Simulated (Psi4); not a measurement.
HBe, charge +1, singlet, geometry from GFN2-xTB (such geometries of metal compounds can be far from the true shape) (a state made from the parent by changing its charge); WB97X/def2-SVP run with Psi4.

Input for Psi4:
```
memory 2 GB

molecule {
1 1
Be   -0.00000000   -0.00000000   -0.27954677
H     0.00000000    0.00000000    1.11818707
}

set {
  basis def2-svp
}

energy('wb97x')
print_variables()
```

What the program printed (banner, timings and long lists left out):

```
   => Loading Basis Set <=

    Name: DEF2-SVP
    Role: ORBITAL
    Keyword: BASIS

         ---------------------------------------------------------
                                   SCF
               by Justin Turney, Rob Parrish, Andy Simmonett
                          and Daniel G. A. Smith
                              RKS Reference
         ---------------------------------------------------------

  ==> Geometry <==

    Molecular point group: c2v
    Full point group: C_inf_v

    Geometry (in Angstrom), charge = 1, multiplicity = 1:

       Center              X                  Y                   Z               Mass
    ------------   -----------------  -----------------  -----------------  -----------------
         BE           0.000000000000     0.000000000000    -0.140585829740     9.012183065000
         H            0.000000000000     0.000000000000     1.257148010260     1.007825032230

  Running in c2v symmetry.

  Rotational constants: A = ************  B =      9.51920  C =      9.51920 [cm^-1]
  Rotational constants: A = ************  B = 285378.44425  C = 285378.44425 [MHz]
  Nuclear repulsion =    1.514386202941184

  Charge       = 1
  Multiplicity = 1
  Electrons    = 4
  Nalpha       = 2
  Nbeta        = 2

  ==> Algorithm <==

  SCF Algorithm Type is DF.
  DIIS enabled.
  MOM disabled.
  Fractional occupation disabled.
  Guess Type is SAD.
  Energy threshold   = 1.00e-06
  Density threshold  = 1.00e-06
  Integral threshold = 1.00e-12

  ==> Primary Basis <==

  Basis Set: DEF2-SVP
    Blend: DEF2-SVP
    Number of shells: 8
    Number of basis functions: 14
    Number of Cartesian functions: 14
    Spherical Harmonics?: true
    Max angular momentum: 1

  ==> DFT Potential <==

   => LibXC <=

    Version 7.1.2
    S. Lehtola, C. Steigemann, M. J. T. Oliveira, and M. A. L. Marques,  SoftwareX 7, 1–5 (2018) (10.1016/j.softx.2017.11.002)

   => Composite Functional: WB97X <=

    wB97X Hyb-GGA Exchange-Correlation Functional

    J.-D. Chai and M. Head-Gordon,  J. Chem. Phys. 128, 084106 (2008) (10.1063/1.2834918)

    Deriv               =              1
    GGA                 =           TRUE
    Meta                =          FALSE

    Exchange Hybrid     =           TRUE
    MP2 Hybrid          =          FALSE

   => Exchange-Correlation Functionals <=

    1.0000   wB97X range-separated functional

   => Exact (HF) Exchange <=

    0.8423            HF,LR [omega = 0.3000]
    0.1577               HF

   => LibXC Density Thresholds  <==

    XC_HYB_GGA_XC_WB97X:  1.00E-14

   => Molecular Quadrature <=

    Radial Scheme          =       TREUTLER
    Pruning Scheme         =           NONE
    Nuclear Scheme         =       TREUTLER

    Blocking Scheme        =         OCTREE
    BS radius alpha        =              1
    Pruning alpha          =              1
    Radial Points          =             75
    Spherical Points       =            302
    Total Points           =          43790
    Total Blocks           =            403
    Max Points             =            255
    Max Functions          =             14
    Weights Tolerance      =       1.00E-15

   => Loading Basis Set <=

    Name: (DEF2-SVP AUX)
    Role: JKFIT
    Keyword: DF_BASIS_SCF

  ==> Integral Setup <==

  SCF_SUBTYPE=INCORE selected. In-core MEM_DF algorithm will be used.
  Using in-core AOs.

  ==> MemDFJK: Density-Fitted J/K Matrices <==

    J tasked:                   Yes
    K tasked:                   Yes
    wK tasked:                  Yes
    Omega:                3.000E-01
    Algorithm:                 Core
    Schwarz Cutoff:           1E-12
    Mask sparsity (%):       0.0000
    Fitting Condition:        1E-10

   => Auxiliary Basis Set <=

  Basis Set: (DEF2-SVP AUX)
    Blend: DEF2-UNIVERSAL-JKFIT
    Number of shells: 23
    Number of basis functions: 69
    Number of Cartesian functions: 80
    Spherical Harmonics?: true
    Max angular momentum: 3

  Minimum eigenvalue in the overlap matrix is 5.9579722315E-02.
  Reciprocal condition number of the overlap matrix is 1.9047439223E-02.
    Using symmetric orthogonalization.

  ==> Pre-Iterations <==

  SCF Guess: Superposition of Atomic Densities via on-the-fly atomic UHF (no occupation information).

   -------------------------
    Irrep   Nso     Nmo
   -------------------------
     A1         8       8
     A2         0       0
     B1         3       3
     B2         3       3
   -------------------------
    Total      14      14
   -------------------------

  ==> Iterations <==

                           Total Energy        Delta E     RMS |[F,P]|

   @DF-RKS iter SAD:   -14.79106724517592   -1.47911e+01   0.00000e+00
   @DF-RKS iter   1:   -14.90906062169286   -1.17993e-01   1.35969e-02 DIIS/ADIIS
   @DF-RKS iter   2:   -14.93244460945596   -2.33840e-02   2.69286e-03 DIIS/ADIIS
   @DF-RKS iter   3:   -14.93351832821792   -1.07372e-03   8.89590e-04 DIIS/ADIIS
   @DF-RKS iter   4:   -14.93369643466484   -1.78106e-04   2.13487e-04 DIIS/ADIIS
   @DF-RKS iter   5:   -14.93370946575433   -1.30311e-05   3.71346e-05 DIIS
   @DF-RKS iter   6:   -14.93370986368598   -3.97932e-07   9.31811e-07 DIIS
  Energy and wave function converged.

  ==> Post-Iterations <==

   Electrons on quadrature grid:
      Ntotal   =    4.0000000264 ; deviation = 2.639e-08

    Orbital Energies [Eh]
    ---------------------

    Doubly Occupied:

[...]
    Virtual:

[...]
    Final Occupation by Irrep:
             A1    A2    B1    B2
    DOCC [     2,    0,    0,    0 ]
    NA   [     2,    0,    0,    0 ]
    NB   [     2,    0,    0,    0 ]

  @DF-RKS Final Energy:   -14.93370986368598

   => Energetics <=

    Nuclear Repulsion Energy =              1.5143862029411841
    One-Electron Energy =                 -20.9967977305129878
    Two-Electron Energy =                   6.5133517670212386
    DFT Exchange-Correlation Energy =      -1.9646501031354138
    Empirical Dispersion Energy =           0.0000000000000000
    VV10 Nonlocal Energy =                  0.0000000000000000
    Total Energy =                        -14.9337098636859782

Computation Completed

Properties will be evaluated at   0.000000,   0.000000,   0.000000 [a0]

Properties computed using the SCF density matrix

 Multipole Moments:

 ------------------------------------------------------------------------------------
     Multipole            Electronic (a.u.)      Nuclear  (a.u.)        Total (a.u.)
 ------------------------------------------------------------------------------------

 L = 1.  Multiply by 2.5417464519 to convert [e a0] to [Debye]
 Dipole X            :          0.0000000            0.0000000            0.0000000
 Dipole Y            :          0.0000000            0.0000000            0.0000000
 Dipole Z            :         -2.5284584            1.3129906           -1.2154678
 Magnitude           :                                                    1.2154678

 ------------------------------------------------------------------------------------

  Variable Map:
  ----------------------------------------------------------------------------
[...]
  Array Variable Map:
  ----------------------------------------------------------------------------
[...]
[...]
```
